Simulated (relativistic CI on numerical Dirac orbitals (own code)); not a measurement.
Rg24+: q coefficients and field-shift factors

These numbers are calculated, not measured: Dirac-Coulomb-Breit CI, KLI orbitals optimised for each configuration, derivatives by finite differences, unscaled Slater integrals, QED left out (own radial code, finite nucleus).

Configuration list (outside the closed core [Xe] 4f14 5d10 6s2): 5f7. The list is cut by size and lacks configurations that can hold low levels.

With x = (α/α₀)² − 1 an excitation energy changes as ω = ω₀ + qx; K = 2q/ω₀ is the relative enhancement. Terms are leading LS components, so labels can repeat. The field-shift factor is F = δν/δ⟨r²⟩ for the transition from the lowest level.

Lowest level 5f7 6P°_7/2.

| Level | ω₀ (cm⁻¹) | q (cm⁻¹) | K | F (GHz/fm²) |
| --- | --- | --- | --- | --- |
| 5f7 8S°_7/2 | 33186.4 | 22290 | 1.34 | 21.7 |
| 5f7 6D°_5/2 | 56717.5 | 27470 | 0.969 | 29.2 |
| 5f7 4H°_9/2 | 58717.6 | 24030 | 0.819 | 27 |
| 5f7 4H°_7/2 | 66321.7 | 40560 | 1.22 | 40.5 |
| 5f7 4K°_17/2 | 66707.9 | 25590 | 0.767 | 29.7 |
| 5f7 6P°_3/2 | 71470.3 | 38460 | 1.08 | 39.6 |
| 5f7 6I°_11/2 | 71851.6 | 29140 | 0.811 | 32.9 |
| 5f7 6I°_13/2 | 75604.8 | 28920 | 0.765 | 33.4 |
| 5f7 6F°_9/2 | 79201.0 | 30910 | 0.781 | 35.3 |
| 5f7 6I°_15/2 | 82090.0 | 36480 | 0.889 | 40.1 |
| 5f7 4D°_7/2 | 86139.8 | 49400 | 1.15 | 50 |
| 5f7 6D°_5/2 | 89106.6 | 36940 | 0.829 | 41.3 |
| 5f7 6G°_11/2 | 91106.1 | 30460 | 0.669 | 36.9 |

At this charge energies of transitions that change n are usually good to better than 1 %, and those within a shell (Δn = 0) to a few per cent. Terms inside the open d or f shell come out 10 to 20 % too wide with unscaled integrals.
